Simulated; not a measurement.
Calculation: PBE-D3(BJ)/def2-SVP. No frequencies were computed at this level.

Input:
```yaml
crystal:
  periodic: [false, false, false]
  atoms:
    - { symbol: B, position_ang: [0.545247, -1.72791, -0.618416] }
    - { symbol: P, position_ang: [-0.62617, -2.819164, 0.477415] }
    - { symbol: P, position_ang: [-0.567735, -0.567726, -1.769477] }
    - { symbol: P, position_ang: [1.636683, -0.56865, 0.448764] }
    - { symbol: B, position_ang: [-1.719042, -4.02011, -0.556543] }
    - { symbol: B, position_ang: [-1.710848, -1.710826, -2.849155] }
    - { symbol: B, position_ang: [-1.742925, -1.74291, 1.658522] }
    - { symbol: B, position_ang: [-1.727905, 0.545266, -0.618412] }
    - { symbol: B, position_ang: [0.563619, 0.563618, -2.895288] }
    - { symbol: B, position_ang: [0.544233, 0.544224, 1.625292] }
    - { symbol: B, position_ang: [2.826745, 0.542232, -0.608087] }
    - { symbol: P, position_ang: [-2.778315, -2.778283, -1.624922] }
    - { symbol: P, position_ang: [-2.81917, -0.626141, 0.477419] }
    - { symbol: P, position_ang: [-0.602191, -0.60219, 2.664716] }
    - { symbol: P, position_ang: [-0.568632, 1.636688, 0.448768] }
    - { symbol: P, position_ang: [1.632602, 1.632588, -1.708272] }
    - { symbol: B, position_ang: [-4.020129, -1.718999, -0.556539] }
    - { symbol: B, position_ang: [0.54226, 2.82674, -0.608083] }
    - { symbol: P, position_ang: [1.659493, 1.65947, 2.708251] }
    - { symbol: P, position_ang: [3.845562, 1.674625, 0.554794] }
    - { symbol: B, position_ang: [2.836076, 2.836044, 1.731647] }
    - { symbol: P, position_ang: [1.674666, 3.845544, 0.554798] }
    - { symbol: H, position_ang: [1.261913, -2.406049, -1.287206] }
    - { symbol: H, position_ang: [0.239666, -3.5077, 1.375989] }
    - { symbol: H, position_ang: [2.476465, -1.251243, 1.386423] }
    - { symbol: H, position_ang: [-1.010723, -4.685795, -1.2483] }
    - { symbol: H, position_ang: [-2.404255, -4.653418, 0.18867] }
    - { symbol: H, position_ang: [-1.005517, -2.415703, -3.508637] }
    - { symbol: H, position_ang: [-2.41572, -1.005485, -3.508635] }
    - { symbol: H, position_ang: [-2.407037, -2.407016, 2.387082] }
    - { symbol: H, position_ang: [-2.406038, 1.26194, -1.2872] }
    - { symbol: H, position_ang: [1.301171, -0.111262, -3.543539] }
    - { symbol: H, position_ang: [-0.111255, 1.301178, -3.543537] }
    - { symbol: H, position_ang: [3.549629, -0.119292, -1.278786] }
    - { symbol: H, position_ang: [-3.592276, -3.592234, -2.422724] }
    - { symbol: H, position_ang: [-3.507695, 0.2397, 1.375995] }
    - { symbol: H, position_ang: [-1.242996, 0.220348, 3.60531] }
    - { symbol: H, position_ang: [0.220341, -1.243004, 3.605308] }
    - { symbol: H, position_ang: [-1.251215, 2.476476, 1.38643] }
    - { symbol: H, position_ang: [2.520934, 2.520911, -2.368213] }
    - { symbol: H, position_ang: [-4.685808, -1.010672, -1.248294] }
    - { symbol: H, position_ang: [-4.653443, -2.404207, 0.188674] }
    - { symbol: H, position_ang: [-0.119257, 3.549632, -1.27878] }
    - { symbol: H, position_ang: [0.918568, 2.39205, 3.636214] }
    - { symbol: H, position_ang: [2.392066, 0.918536, 3.636211] }
    - { symbol: H, position_ang: [4.783763, 0.987247, 1.32547] }
    - { symbol: H, position_ang: [4.76102, 2.465489, -0.134439] }
    - { symbol: H, position_ang: [3.510539, 3.510498, 2.432681] }
    - { symbol: H, position_ang: [0.987299, 4.78375, 1.325476] }
    - { symbol: H, position_ang: [2.465539, 4.760995, -0.134435] }
basis:
  gaussian: { orbitals: def2-svp }
hamiltonian:
  xc: pbe
  dispersion: d3bj
relax:
  max_steps: 150
  f_tol: 0.02
scf:
  lower_state_search: "off"
```

Output:

```
Functional definition: PBE
these checks for a lower state are left out or cut short: stability, starts, cluster_reference, orbital_swaps, neighbouring_geometries, increment
5595 factors; their error is unknown
mean field evaluation 1: about -109953.7590 eV, gradient 9.0e1 eV
mean field evaluation 2: about -109067.3644 eV, gradient 4.7e2 eV
mean field evaluation 4: about -109977.9870 eV, gradient 4.0e1 eV
mean field evaluation 8: about -109982.8076 eV, gradient 6.0e-1 eV
mean field evaluation 16: about -109982.7101 eV, gradient 1.8e-2 eV
mean field -109982.71010007 eV, -4041.7900472193 hartree, gradient 5.7e-6 eV, S^2 0.000000; 0 other end points of the search recorded, 0 dependent functions left out
reference -109982.71017608 eV, -4041.7900500123 hartree; 124, 124 occupied and 368, 368 virtual orbitals, 5595 factors
relax step   1: F+E_penalty+E_count = -109986.28682289 eV  Δ(F+E_penalty+E_count) = +0.000e0 eV  max|allowed force component| = 5.883e-1 eV/Å  Δτ_max = 0.0000 Å  (23 SCF iters, accepted)
these checks for a lower state are left out or cut short: stability, starts, cluster_reference, orbital_swaps, neighbouring_geometries, increment
5595 factors; their error is unknown
mean field evaluation 32: about -109983.1929 eV, gradient 2.0e-6 eV
mean field -109983.19292661 eV, -4041.8077907670 hartree, gradient 1.7e-6 eV, S^2 0.000000; 0 other end points of the search recorded, 0 dependent functions left out
reference -109983.19300317 eV, -4041.8077935808 hartree; 124, 124 occupied and 368, 368 virtual orbitals, 5595 factors
relax step   2: F+E_penalty+E_count = -109986.72065162 eV  Δ(F+E_penalty+E_count) = -4.338e-1 eV  max|allowed force component| = 3.070e-1 eV/Å  Δτ_max = 0.0838 Å  (25 SCF iters, accepted)
these checks for a lower state are left out or cut short: stability, starts, cluster_reference, orbital_swaps, neighbouring_geometries, increment
5595 factors; their error is unknown
mean field -109983.29610774 eV, -4041.8115826036 hartree, gradient 1.5e-6 eV, S^2 0.000000; 0 other end points of the search recorded, 0 dependent functions left out
reference -109983.29618436 eV, -4041.8115854194 hartree; 124, 124 occupied and 368, 368 virtual orbitals, 5595 factors
relax step   3: F+E_penalty+E_count = -109986.79616219 eV  Δ(F+E_penalty+E_count) = -7.551e-2 eV  max|allowed force component| = 1.282e-1 eV/Å  Δτ_max = 0.0486 Å  (26 SCF iters, accepted)
these checks for a lower state are left out or cut short: stability, starts, cluster_reference, orbital_swaps, neighbouring_geometries, increment
5595 factors; their error is unknown
mean field -109983.30630601 eV, -4041.8119573834 hartree, gradient 1.5e-6 eV, S^2 0.000000; 0 other end points of the search recorded, 0 dependent functions left out
reference -109983.30638274 eV, -4041.8119602031 hartree; 124, 124 occupied and 368, 368 virtual orbitals, 5595 factors
relax step   4: F+E_penalty+E_count = -109986.80137536 eV  Δ(F+E_penalty+E_count) = -5.213e-3 eV  max|allowed force component| = 3.161e-2 eV/Å  Δτ_max = 0.0126 Å  (27 SCF iters, accepted)
these checks for a lower state are left out or cut short: stability, starts, cluster_reference, orbital_swaps, neighbouring_geometries, increment
5595 factors; their error is unknown
mean field evaluation 64: about -109983.3042 eV, gradient 1.5e-6 eV
mean field -109983.30418745 eV, -4041.8118795277 hartree, gradient 1.6e-6 eV, S^2 0.000000; 0 other end points of the search recorded, 0 dependent functions left out
reference -109983.30426412 eV, -4041.8118823452 hartree; 124, 124 occupied and 368, 368 virtual orbitals, 5595 factors
relax step   5: F+E_penalty+E_count = -109986.79910950 eV  Δ(F+E_penalty+E_count) = +2.266e-3 eV  max|allowed force component| = 7.602e-2 eV/Å  Δτ_max = 0.0167 Å  (26 SCF iters, rejected (line search))
these checks for a lower state are left out or cut short: stability, starts, cluster_reference, orbital_swaps, neighbouring_geometries, increment
5595 factors; their error is unknown
mean field -109983.30805828 eV, -4041.8120217780 hartree, gradient 1.5e-6 eV, S^2 0.000000; 0 other end points of the search recorded, 0 dependent functions left out
reference -109983.30813500 eV, -4041.8120245975 hartree; 124, 124 occupied and 368, 368 virtual orbitals, 5595 factors
relax step   6: F+E_penalty+E_count = -109986.80214128 eV  Δ(F+E_penalty+E_count) = -7.659e-4 eV  max|allowed force component| = 7.857e-3 eV/Å  Δτ_max = 0.0069 Å  (27 SCF iters, accepted)
Total energy: -109986.80221801 eV, -4041.9404297795 hartree
Atom 0 at     0.538273    -1.736796    -0.607273 Å, force    -0.001989    -0.000230    -0.000519 eV/Å
Atom 1 at    -0.626429    -2.857782     0.498040 Å, force    -0.002601     0.001087     0.001482 eV/Å
Atom 2 at    -0.581850    -0.581841    -1.762162 Å, force    -0.002948    -0.002948     0.001849 eV/Å
Atom 3 at     1.664518    -0.572788     0.483370 Å, force    -0.000487     0.003429    -0.001599 eV/Å
Atom 4 at    -1.743871    -4.048484    -0.586399 Å, force    -0.003160     0.002586    -0.002157 eV/Å
Atom 5 at    -1.728564    -1.728542    -2.889935 Å, force     0.004688     0.004688     0.000367 eV/Å
Atom 6 at    -1.754670    -1.754655     1.676562 Å, force    -0.003470    -0.003470    -0.005122 eV/Å
Atom 7 at    -1.736791     0.538292    -0.607269 Å, force    -0.000230    -0.001989    -0.000519 eV/Å
Atom 8 at     0.548360     0.548359    -2.905908 Å, force     0.007857     0.007857    -0.001858 eV/Å
Atom 9 at     0.552284     0.552275     1.672921 Å, force     0.001115     0.001115     0.004440 eV/Å
Atom 10 at     2.845883     0.555770    -0.612510 Å, force     0.002782    -0.000801     0.000515 eV/Å
Atom 11 at    -2.818020    -2.817988    -1.679614 Å, force     0.000831     0.000831    -0.000519 eV/Å
Atom 12 at    -2.857788    -0.626400     0.498044 Å, force     0.001087    -0.002601     0.001482 eV/Å
Atom 13 at    -0.607457    -0.607456     2.728689 Å, force     0.000717     0.000717     0.005251 eV/Å
Atom 14 at    -0.572769     1.664523     0.483374 Å, force     0.003429    -0.000487    -0.001599 eV/Å
Atom 15 at     1.654212     1.654198    -1.733134 Å, force    -0.002627    -0.002627     0.000671 eV/Å
Atom 16 at    -4.048504    -1.743828    -0.586395 Å, force     0.002586    -0.003160    -0.002157 eV/Å
Atom 17 at     0.555798     2.845878    -0.612506 Å, force    -0.000801     0.002782     0.000515 eV/Å
Atom 18 at     1.688341     1.688318     2.753136 Å, force    -0.001789    -0.001789     0.004082 eV/Å
Atom 19 at     3.904915     1.690958     0.546500 Å, force     0.003371     0.005256     0.001110 eV/Å
Atom 20 at     2.866696     2.866664     1.724061 Å, force    -0.000770    -0.000770    -0.002751 eV/Å
Atom 21 at     1.691000     3.904896     0.546504 Å, force     0.005256     0.003371     0.001110 eV/Å
Atom 22 at     1.296510    -2.414815    -1.285800 Å, force     0.001352    -0.000253     0.001815 eV/Å
Atom 23 at     0.216555    -3.616208     1.380415 Å, force    -0.002179    -0.000257    -0.002131 eV/Å
Atom 24 at     2.513367    -1.301204     1.391002 Å, force    -0.000634     0.000419    -0.002055 eV/Å
Atom 25 at    -0.979518    -4.707434    -1.283024 Å, force     0.001502    -0.000298     0.001125 eV/Å
Atom 26 at    -2.443683    -4.688963     0.191129 Å, force     0.001022    -0.001108    -0.000808 eV/Å
Atom 27 at    -0.965661    -2.430870    -3.545637 Å, force    -0.000179    -0.000158     0.000341 eV/Å
Atom 28 at    -2.430886    -0.965629    -3.545636 Å, force    -0.000158    -0.000179     0.000341 eV/Å
Atom 29 at    -2.430991    -2.430970     2.435595 Å, force     0.001532     0.001532     0.003146 eV/Å
Atom 30 at    -2.414803     1.296537    -1.285794 Å, force    -0.000253     0.001352     0.001815 eV/Å
Atom 31 at     1.320592    -0.149017    -3.551943 Å, force    -0.002833    -0.001175     0.002189 eV/Å
Atom 32 at    -0.149010     1.320600    -3.551941 Å, force    -0.001175    -0.002833     0.002189 eV/Å
Atom 33 at     3.574277    -0.146840    -1.293516 Å, force    -0.002854    -0.001012     0.000576 eV/Å
Atom 34 at    -3.651687    -3.651645    -2.489906 Å, force     0.001140     0.001140     0.001775 eV/Å
Atom 35 at    -3.616203     0.216591     1.380421 Å, force    -0.000257    -0.002179    -0.002131 eV/Å
Atom 36 at    -1.308571     0.236503     3.653606 Å, force    -0.000323    -0.001412    -0.001360 eV/Å
Atom 37 at     0.236496    -1.308580     3.653603 Å, force    -0.001412    -0.000323    -0.001360 eV/Å
Atom 38 at    -1.301175     2.513379     1.391009 Å, force     0.000419    -0.000634    -0.002055 eV/Å
Atom 39 at     2.532371     2.532348    -2.455288 Å, force    -0.001500    -0.001500     0.000607 eV/Å
Atom 40 at    -4.707447    -0.979467    -1.283018 Å, force    -0.000298     0.001502     0.001125 eV/Å
Atom 41 at    -4.688989    -2.443634     0.191133 Å, force    -0.001108     0.001022    -0.000808 eV/Å
Atom 42 at    -0.146805     3.574280    -1.293510 Å, force    -0.001012    -0.002854     0.000576 eV/Å
Atom 43 at     0.929891     2.481994     3.671942 Å, force     0.002646     0.001445    -0.001725 eV/Å
Atom 44 at     2.482010     0.929858     3.671939 Å, force     0.001445     0.002646    -0.001725 eV/Å
Atom 45 at     4.830477     0.970897     1.367319 Å, force    -0.002493    -0.001200    -0.001344 eV/Å
Atom 46 at     4.814702     2.523496    -0.177985 Å, force    -0.001905    -0.001869    -0.000798 eV/Å
Atom 47 at     3.559924     3.559883     2.446843 Å, force    -0.000265    -0.000265    -0.001253 eV/Å
Atom 48 at     0.970950     4.830464     1.367325 Å, force    -0.001200    -0.002493    -0.001344 eV/Å
Atom 49 at     2.523546     4.814677    -0.177981 Å, force    -0.001869    -0.001905    -0.000798 eV/Å
Dipole moment:     2.652979     2.652947     2.715397 e Å
Checks for a lower state left out: stability, starts, cluster_reference, orbital_swaps, neighbouring_geometries, increment
```

Cost: around 9 core-minutes (rough).
